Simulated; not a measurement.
```yaml
crystal:
  periodic: [false, false, false]
  atoms:
    - {symbol: C, position_ang: [-4.294493, -0.375859, 0.770824]}
    - {symbol: Si, position_ang: [-0.783008, -0.320735, -0.624484]}
    - {symbol: O, position_ang: [0.562220, -3.029355, -0.525723]}
    - {symbol: S, position_ang: [0.926593, 1.877331, 1.095922]}
    - {symbol: Si, position_ang: [4.053979, 1.823945, -0.485254]}
    - {symbol: H, position_ang: [-4.721362, 1.720714, 0.958264]}
    - {symbol: H, position_ang: [-5.914921, -1.318316, -0.108834]}
    - {symbol: H, position_ang: [-4.450011, -1.104868, 2.627635]}
    - {symbol: H, position_ang: [-1.786086, 0.907176, -3.388424]}
    - {symbol: H, position_ang: [-0.067104, -4.588093, 1.353080]}
    - {symbol: H, position_ang: [6.051208, 2.966351, 0.620010]}
    - {symbol: H, position_ang: [5.773621, -0.572230, 1.061397]}
    - {symbol: H, position_ang: [4.418399, 1.771828, -2.770670]}
basis:
  gaussian: {orbitals: aug-cc-pVDZ}
hamiltonian: {xc: {name: wB97X}}
scf: {lower_state_search: light}
output: {forces: true}
```

```sh
$ dft run in.yaml --threads 4 --pin off --events-out ev --progress --plain --max-ram 10444MiB
```

Shortened log:

```
Functional definition: wB97X
1963 factors; integrals over basis functions are off by at most 9.5e-4 eV
830 factors; integrals over basis functions are off by at most 4.1e-5 eV
mean field evaluation 1: about -29722.2200 eV, gradient 8.9e1 eV
mean field evaluation 2: about -29396.3466 eV, gradient 2.0e2 eV
mean field evaluation 4: about -29540.0150 eV, gradient 1.3e2 eV
mean field evaluation 8: about -29740.3235 eV, gradient 7.2e1 eV
mean field evaluation 16: about -29758.2771 eV, gradient 3.1e-1 eV
mean field -29758.27843741 eV, -1093.5965616894 hartree, gradient 1.9e-5 eV, S^2 0.000000; 6 other end points of the search recorded, 0 dependent functions left out
reference -29758.27829954 eV, -1093.5965566226 hartree; 33, 33 occupied and 166, 166 virtual orbitals, 1963 factors
Total energy: -29758.27829954 eV, -1093.5965566226 hartree
Atom 0 at    -4.294493    -0.375859     0.770824 Å, force    -3.026745    -0.021751     2.139484 eV/Å
Atom 1 at    -0.783008    -0.320735    -0.624484 Å, force     1.005559    -0.151076     0.576110 eV/Å
Atom 2 at     0.562220    -3.029355    -0.525723 Å, force    -1.483387     0.558729     1.515800 eV/Å
Atom 3 at     0.926593     1.877331     1.095922 Å, force     0.291828    -1.426636    -1.953427 eV/Å
Atom 4 at     4.053979     1.823945    -0.485254 Å, force     2.000427    -0.269922    -0.250291 eV/Å
Atom 5 at    -4.721362     1.720714     0.958264 Å, force     0.672721    -2.827726    -0.337346 eV/Å
Atom 6 at    -5.914921    -1.318316    -0.108834 Å, force     2.733039     1.531226     1.301110 eV/Å
Atom 7 at    -4.450011    -1.104868     2.627635 Å, force     0.401758     1.332681    -3.404823 eV/Å
Atom 8 at    -1.786086     0.907176    -3.388424 Å, force     0.410490    -0.526191     1.129824 eV/Å
Atom 9 at    -0.067104    -4.588093     1.353080 Å, force     0.508474     1.632471    -1.763457 eV/Å
Atom 10 at     6.051208     2.966351     0.620010 Å, force    -2.101123    -0.741440    -1.191225 eV/Å
Atom 11 at     5.773621    -0.572230     1.061397 Å, force    -0.810745     0.726006    -0.623320 eV/Å
Atom 12 at     4.418399     1.771828    -2.770670 Å, force    -0.602297     0.183631     2.861560 eV/Å
Dipole moment:    -0.552909     0.565574    -0.175171 e Å
```

In this input the coordinates are in bohr but typed as ångström. The calculation finished and met its thresholds. The result belongs to that input, not to the molecule as meant.
